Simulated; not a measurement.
Reactions of `C[Se][GaH][Cl]`.

Computed with an electronic-structure code on PBE0-D4/def2-TZVP structures; ΔE is electronic, products minus reactants. CCSD(T)/CBS adds triple-zeta CCSD(T) − MP2 to the extrapolated MP2 energy (def2 sets, frozen cores). This one scheme is used for every species, atoms too. Functionals use def2-TZVPP. B3LYP here is the variant with VWN-RPA as its local correlation; programs differ in this. Open shells (•) are unrestricted, without spin–orbit coupling. Spin–orbit coupling would lower the free atoms: a little for C, Cl; clearly for Ga, Se. Bonds to Ga, Ge, Se are less sure, by a few kJ/mol each and by 10 to 20 or more in all where they break to atoms, as the def2 sets lack core-valence functions. Scalar relativity is left out up to krypton. One conformer a species, not always the lowest.

```
                                                                             reaction  CCSD(T)/CBS(def2) (kcal/mol)
                                     `C[Se][GaH][Cl]` + CH₄ → `[CH3][GaH][Se]C` + HCl                          33.0
                                       `C[Se][GaH][Cl]` → C• + Cl• + Ga• + 4 H• + Se•                         596.8
                           `C[Se][GaH][Cl]` + `N=C=O` → `O=C=[N][GaH][Cl]` + `C[SeH]`                           6.6
                  `C[Se][GaH][Cl]` + `[SiH3][SeH]` → `[SiH3][Se][GaH][Cl]` + `C[SeH]`                             ?
                                   `C[Se][GaH][Cl]` + H–F → `[F][GaH][Cl]` + `C[SeH]`                           7.2
                                          `C[Se][GaH][Cl]` + H₂ → `C[Se][GaH2]` + HCl                             ?
                                     `C[Se][GaH][Cl]` + PH₃ → `C[Se]P` + `[Cl][GaH2]`                          22.5
                           `C[Se][GaH][Cl]` + `C=CC` → `C=C[CH2][GaH][Cl]` + `C[SeH]`                             ?
`C[Se][GaH][Cl]` + `[CH3][GeH]([F])[Cl]` → `C[Se][Ge]([CH3])([F])[Cl]` + `[Cl][GaH2]`                          11.7
                              `C[Se][GaH][Cl]` + `NCN` → `NC[NH][GaH][Cl]` + `C[SeH]`                          13.2
```

Question: Fill in the missing values. (Best estimate.)

Answer: Computed: `C[Se][GaH][Cl]` + `[SiH3][SeH]` → `[SiH3][Se][GaH][Cl]` + `C[SeH]`: -0.5 kcal/mol; `C[Se][GaH][Cl]` + H₂ → `C[Se][GaH2]` + HCl: +26.0 kcal/mol; `C[Se][GaH][Cl]` + `C=CC` → `C=C[CH2][GaH][Cl]` + `C[SeH]`: +27.6 kcal/mol.

Largest T1 diagnostic: 0.018, for `N=C=O`.

Wall-clock times of runs on species here (2 to 12 atoms): PBE0-D4/def2-TZVPP single point (22 runs), 0.05 to 8.5 s each on 2 to 4 threads, plus one NVIDIA H100 GPU for one of the runs; PBE0-D4/def2-TZVP relaxation (22 runs), 0.15 to 67 s each on 2 to 4 threads, plus one NVIDIA H100 GPU for 3 of the runs; CCSD(T)/def2-TZVPP single point (22 runs), 0.1 s to 5.4 min each on 2 to 4 threads, plus one NVIDIA H100 GPU for 3 of the runs; PBE0-D4/def2-TZVP vibrational analysis (20 runs), 0.15 s to 3.9 min each on 2 to 4 threads, plus one NVIDIA H100 GPU for 2 of the runs. They ran on various AMD EPYC and Arm Neoverse processors (where recorded). Some hosts and some GPUs were shared with other jobs. The program was a development build.
